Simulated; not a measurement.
Question: The table gives one normalised radial function P(r) = r R(r) of Fm6+ in [Rn] 5f8 (r in bohr). Method: scalar-relativistic Kohn-Sham, Slater X-alpha with alpha = 0.933, spin-polarised, spherical densities, point nucleus; open shells are filled with parallel spins first (spin-orbit coupling, left out, can overturn this in heavy ions); computed with a radial shooting solver on a logarithmic mesh with Libxc functionals.

r,P
0.001585,0.0001
0.002114,0.0003
0.00282,0.0007
0.003761,0.0014
0.005016,0.0030
0.00669,0.0062
0.008923,0.0129
0.0119,0.0261
0.01587,0.0516
0.02117,0.0980
0.02824,0.1763
0.03766,0.2935
0.05063,0.4420
0.06753,0.5573
0.09007,0.5312
0.1201,0.2447
0.1602,-0.2821
0.2137,-0.7428
0.285,-0.6679
0.3802,0.0893
0.5071,1.0186
0.6763,1.3855
0.902,1.0474
1.203,0.4952
1.605,0.1443
2.14,0.0235
2.854,0.0018
3.807,0.0001

Which n and l does it have? It may be an empty orbital.

Answer: n = 5, l = 2: the number of nodes gives n - l - 1 = 2, the rise at small r (about r^(l+1), flatter next to the nucleus through relativity) gives l, and the extent must fit the shell. The curve is that of 5d down; the table hardly tells the two spins apart. 5d down: eigenvalue -232.22 eV, 2 radial nodes at r = 0.139, 0.370 bohr, <r> = 0.725 bohr, 90 % of the charge inside 1.05 bohr.

The calculation behind this took 0.45 s of wall time on one thread (processor not recorded).
